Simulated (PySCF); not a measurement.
Isomers of C3H11GeNO, mass 151.005 u with the commonest isotopes. Theory: PySCF, PBE0-D3(BJ)/def2-SVP geometry optimisation, gas phase. One conformer each, none proved a minimum here; rigid rotors.

Question: Order these by rotational constant B, smallest first.
A. `[CH3:1][CH:2]([CH3:3])[O:4][GeH2:5][NH2:6]` with C1–C2–O4–Ge5 -157°, C2–O4–Ge5–N6 156°, O4–Ge5–N6–H 72° and -55°
B. `[CH3:1][CH2:2][CH2:3][O:4][GeH2:5][NH2:6]` with C1–C2–C3–O4 180°, C2–C3–O4–Ge5 -178°, C3–O4–Ge5–N6 179°, O4–Ge5–N6–H 63° and -63°
C. `[CH3:1][CH2:2][O:3][GeH2:4][NH:5][CH3:6]` with C1–C2–O3–Ge4 -94°, C2–O3–Ge4–N5 61°, O3–Ge4–N5–C6 -83°

Answer: B (805.2 MHz), A (1175 MHz), C (1795 MHz).

Question: Order these by rotational constant C, largest first.
A. `[CH3:1][CH2:2][CH2:3][O:4][GeH2:5][NH2:6]` with C1–C2–C3–O4 180°, C2–C3–O4–Ge5 -178°, C3–O4–Ge5–N6 179°, O4–Ge5–N6–H 63° and -63°
B. `[CH3:1][CH:2]([CH3:3])[O:4][GeH2:5][NH2:6]` with C1–C2–O4–Ge5 -157°, C2–O4–Ge5–N6 156°, O4–Ge5–N6–H 72° and -55°
C. `[CH3:1][CH2:2][O:3][GeH2:4][NH:5][CH3:6]` with C1–C2–O3–Ge4 -94°, C2–O3–Ge4–N5 61°, O3–Ge4–N5–C6 -83°

Answer: C (1207 MHz), B (1028 MHz), A (763.5 MHz).

Question: Order these by out-of-plane moment Σ m c² = (Ia + Ib − Ic)/2, largest first.
A. `[CH3:1][CH2:2][CH2:3][O:4][GeH2:5][NH2:6]` with C1–C2–C3–O4 180°, C2–C3–O4–Ge5 -178°, C3–O4–Ge5–N6 179°, O4–Ge5–N6–H 63° and -63°
B. `[CH3:1][CH:2]([CH3:3])[O:4][GeH2:5][NH2:6]` with C1–C2–O4–Ge5 -157°, C2–O4–Ge5–N6 156°, O4–Ge5–N6–H 72° and -55°
C. `[CH3:1][CH2:2][O:3][GeH2:4][NH:5][CH3:6]` with C1–C2–O3–Ge4 -94°, C2–O3–Ge4–N5 61°, O3–Ge4–N5–C6 -83°

Answer: C (21.85 u·Å²), B (16.49 u·Å²), A (9.47 u·Å²).

| SMILES | point group | Ia (u·Å²) | Ib (u·Å²) | Ic (u·Å²) | κ | μa (D) | μb (D) | μc (D) |
| --- | --- | --- | --- | --- | --- | --- | --- | --- |
| CC[O][GeH2][NH]C | C1 | 180.91 | 281.52 | 418.72 | -0.26 | 0.43 | 1.54 | 0.21 |
| CC(C)[O][GeH2][NH2] | C1 | 94.50 | 430.08 | 491.60 | -0.93 | 0.21 | 0.19 | 0.09 |
| CCC[O][GeH2][NH2] | – | 53.19 | 627.66 | 661.91 | -0.99 | 0.14 | 0.16 | 0.01 |

Time and hardware: 3 timed runs behind this (PBE0-D3(BJ)/def2-SVP geometry optimisation; inputs of 17 atoms) needed 68 s to 5.5 min of wall time each, on one thread of Arm Neoverse V1 (where recorded). Some hosts were shared, so the times are rough.
